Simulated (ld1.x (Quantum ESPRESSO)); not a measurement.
Building the PAW potential for No (PBE, scalar-relativistic).

nobelium (No), PAW, made with ld1.x (Quantum ESPRESSO) 7.5 (PBE, scalar-relativistic). Core [Rn], reference 5f14 7s2 7p0. Waves: 7s (bound): rcut 3.35, rcutus 3.65 bohr; 7s channel at 0.85 Ry: rcut 3.35, rcutus 3.65 bohr; 7p (bound, empty): rcut 3.60, rcutus 3.85 bohr; 7p channel at 0.5 Ry: rcut 3.60, rcutus 3.85 bohr; 6d channel at 0.25 Ry: rcut 2.10, rcutus 2.80 bohr; 6d channel at 2.2 Ry: rcut 2.10, rcutus 2.80 bohr; 5f (bound): rcut 1.60, rcutus 1.70 bohr; 5f channel at 2.8 Ry: rcut 1.60, rcutus 1.70 bohr. Local part: all-electron potential smoothed inside 1.65 bohr (lloc = -1). Core correction: Bessel-smoothed model core, default radius (core density twice the valence density). Augmentation charge: GAUSS, radius 1.75 bohr.

All-electron outer shells of the reference configuration (PBE, scalar-relativistic, ld1.x):

```tsv
shell	level (eV)	outermost node (bohr)	outermost maximum (bohr)
6p	-25.60	0.73	1.35
5f	-5.78	0.36	0.79
7s	-4.13	1.45	3.12
7p	-0.79	1.95	5.08
```

**Question.** Does the potential have ghost states?

**Answer.** Ghost state, extra bound levels that the all-electron valence spectrum of the same l lacks: p at -74.3 eV (s, d not tested). A true bound ghost makes a file unfit for plane-wave use.

**Question.** Is the overlap operator S = 1 + Σ q|β⟩⟨β| positive definite (Bessel basis up to 400 Ry)?

**Answer.** No: its lowest eigenvalue is -0.443, in the s channel, so the generalised eigenproblem breaks down once the basis is large enough.

**Question.** Tests: 5f14 7s1 7p0; 5f14 7s0 7p0; 5f13 7s0 7p0; 5f13 7s2 7p0; 5f14 7s1.5 7p0; 5f12 7s0 7p0; 5f14 7s1 7p1. Which has the largest error in its energy relative to the reference configuration, and how large is it?

**Answer.** 5f12 7s0 7p0, with -4313 meV (all-electron minus pseudo) on +93.80 eV.

Its overlap operator is not positive definite in a basis up to 400 Ry (lowest eigenvalue s -0.44, d -0.11), so the file is unfit for use: the generalised eigenproblem breaks down once the basis is large enough, and its test numbers describe a broken file.

The run behind this needed 4.3 s of wall time on one thread (processor not recorded).
